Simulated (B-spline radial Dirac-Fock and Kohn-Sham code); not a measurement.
**Auger decay of the 3s hole in Cf³⁺**

System: the Cf³⁺ ion, configuration [Rn] 5f9.

Method: a relativistic independent-particle model: LDA orbitals of the hole state, radiative multipoles to third order, Auger rates from the Coulomb interaction with a continuum orbital, Dirac-Fock energies. Computed with a radial B-spline solver. Kinetic energies are configuration averages from the vacuum level; the two-hole energies are estimated from single-hole states.

```
transition  kinetic energy (eV)  width (meV)  share (%)
   M1-M2O2                 8.05          365        1.8
   M1-M2O3                93.21          405        2.0
   M1-M2O4                213.3          234        1.2
   M1-M2O5                226.4          297        1.5
   M1-M3N3                261.7          654        3.3
   M1-M4N1                369.9          550        2.7
   M1-M5N1                607.1          738        3.7
   M1-M3N5                621.3          527        2.6
   M1-M4N3                899.2          225        1.1
   M1-M3N6               1016.8         4300       21.4
   M1-M3N7               1034.3         5120       25.4
   M1-M5N3               1136.7          260        1.3
   M1-M3O1               1155.9          234        1.2
   M1-M3O2               1235.7          247        1.2
   M1-M4N5               1259.6          215        1.1
   M1-M5N4               1435.3          251        1.2
   M1-M5N5               1498.1          330        1.6
   M1-M3O6               1585.0          241        1.2
   M1-M3O7               1587.0          278        1.4
   M1-M4N6               1658.8          209        1.0
   M1-M4N7               1673.1          202        1.0
   M1-M5N6               1893.1          260        1.3
   M1-M5N7               1911.7          375        1.9
   M1-N1N5               3934.9          211        1.0
```

Coster-Kronig rates are the weakest part of this model and often come out 1.5 to 2.5 times too large. The listed channels hold 83 % of the non-radiative rate. Summed by principal shells, of 20.1 eV in all: MMN 73.1 %, MMO 16.2 %, MNN 6.6 %, MNO 2.0 %, MMP 1.8 %, MNP 0.2 %.
